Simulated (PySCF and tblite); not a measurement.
Values are calculated unless marked as measured or tabulated.
2-fluorophenol, C6H5FO, numbered as in [OH:1][c:2]1[cH:3][cH:4][cH:5][cH:6][c:7]1[F:8].

Level: B3LYP-D3(BJ)/def2-SVP (IEF-PCM, cyclohexane)//GFN2-xTB, thermal terms from GFN2-xTB, symmetry numbers and mirror pairs counted. Conformers within 3 kcal/mol (GFN2-xTB free energy) were kept, 4 at most. Run with PySCF (density fitting) and tblite.

Rotational constants are equilibrium values for the commonest isotopes; dipoles come from the energy level named and are polarised by its solvent model.

Torsions listed: H1–O1–C2–C3.

| conformer | shape | symmetry | weight % |
| --- | --- | --- | --- |
| 1 | 180° | Cs | 97.9 |
| 2 | 0° | Cs | 2.1 |

Sets of constants, in random order:

```
set  A (MHz)  B (MHz)  C (MHz)  abs μa (D)  abs μb (D)  abs μc (D)
  P     3271     2271     1340        1.87        2.18        0.00
  Q     3343     2247     1344        0.45        0.43        0.00
```

(1) Match each set to its conformer.

Results:

(1) P is conformer 2, Q is conformer 1.


Conformer gaps in def2-SVP on xTB geometries can be 2 kcal/mol too large for S=O, P=O and other polar bonds.

The calculation behind this (13 atoms in its input) took 2.4 min (wall time) on one thread of Arm Neoverse V1. The host was shared, so the time is rough.
